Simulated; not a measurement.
Reaction (formal exchange of groups at a Ge–O bond): `C#C[O][GeH2][SiH3]` + `CCSC` → `C[S][GeH2][SiH3]` + `C#COCC`

Calculated with an electronic-structure code (gas phase, PBE0-D4/def2-TZVP geometries, no zero-point term in ΔE). CCSD(T)/CBS is the MP2 limit (def2-TZVPP, def2-QZVPP) plus CCSD(T) − MP2 in def2-TZVPP, frozen cores. DFT in def2-TZVPP. For Ge outer-core shells are correlated without core-valence functions, which leaves a few kJ/mol of doubt a bond. Scalar relativity is left out up to krypton. One conformer a species, not always the lowest.

Problem. Is it downhill or uphill in electronic energy at CCSD(T)/CBS, and by how much? (An estimate is asked.)

Solution. The calculation gave: Uphill: ΔE = +4.4 kcal/mol.

Problem. What do these levels give: ωB97X-V, B2PLYP, r2SCAN, PBE0, HF/def2-TZVPP, MP2/def2-TZVPP, SCS-MP2/def2-TZVPP, CCSD/def2-TZVPP, HF/def2-QZVPP, HF/CBS(def2), MP2/CBS(def2), CCSD/CBS(def2)? (An estimate is asked.)

Solution. Computed: ωB97X-V 4.4, B2PLYP 4.4, r2SCAN 3.7, PBE0 3.0, HF/def2-TZVPP 3.3, MP2/def2-TZVPP 5.4, SCS-MP2/def2-TZVPP 5.4, CCSD/def2-TZVPP 4.2, HF/def2-QZVPP 3.7, HF/CBS(def2) 3.8, MP2/CBS(def2) 5.5, CCSD/CBS(def2) 4.3 kcal/mol.

Largest T1 diagnostic among the species: 0.013.

In def2-TZVPP, CCSD(T) changes the Hartree–Fock value by +1.0 kcal/mol (the triples alone add +0.1 kcal/mol) and MP2 changes it by +2.1 kcal/mol.

Wall-clock times of runs on species here (11 to 12 atoms): PBE0-D4/def2-TZVPP single point (4 runs), 1.4 to 6 s each; PBE0-D4/def2-TZVP vibrational analysis (2 runs), 2.1 to 4 min each. They ran on 4 threads of various Arm Neoverse and Intel Xeon processors (where recorded). Some hosts were shared, so the times are rough. The program was a development build.
